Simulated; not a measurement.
The numbers below are computed, except where a source is named.
Isoelectronic series with 19 electrons, each ion in its NIST ground configuration. Code: a radial shooting solver on a logarithmic mesh with Libxc functionals. Model: Dirac Kohn-Sham, PBE, spin-unpolarised, spherical densities, finite nucleus; open shells fill j = l - 1/2 first; Fermi nuclear charge, rms radius of each element as measured or else 0.836 A^(1/3) + 0.57 fm. Total energies (hartree) and orbital eigenvalues (eV):

ion    configuration  E (hartree)      3p3/2      3p1/2      3s1/2      2p3/2
K           [Ar] 4s1   -602.08908   -18.7229   -18.9895   -35.3395  -279.0954
Co8+        [Ar] 3d1  -1371.89012  -229.9535  -232.2893  -269.1711  -953.9398
Br16+       [Ar] 3d1  -2476.67963  -647.1043  -656.3946  -715.2924  -2078.634
Tc24+       [Ar] 3d1  -3926.44076  -1261.612  -1287.472  -1369.450  -3643.553
Sb32+       [Ar] 3d1  -5736.02727  -2074.612  -2133.504  -2239.931  -5650.401
Pr40+       [Ar] 3d1   -7925.4510  -3088.587  -3206.502  -3339.153  -8102.882
Ho48+       [Ar] 3d1  -10521.1895  -4306.907  -4522.955  -4684.069  -11006.02
Re56+       [Ar] 3d1  -13558.4787  -5733.735  -6105.141  -6297.506  -14365.95
Bi64+       [Ar] 3d1  -17084.4861  -7374.024  -7983.357  -8210.250  -18189.87
Pa72+       [Ar] 3d1  -21163.5923  -9233.514  -10199.62  -10464.40  -22485.85
Es80+       [Ar] 3d1  -25886.4562  -11318.72  -12814.17  -13118.99  -27262.70
Bh88+       [Ar] 3d1  -31385.0285  -13636.89  -15917.33  -16258.94  -32529.52

Timing: 12 timed runs behind this needed 0.1 to 0.12 s of wall time each (median 0.11 s), on one thread (processor not recorded).
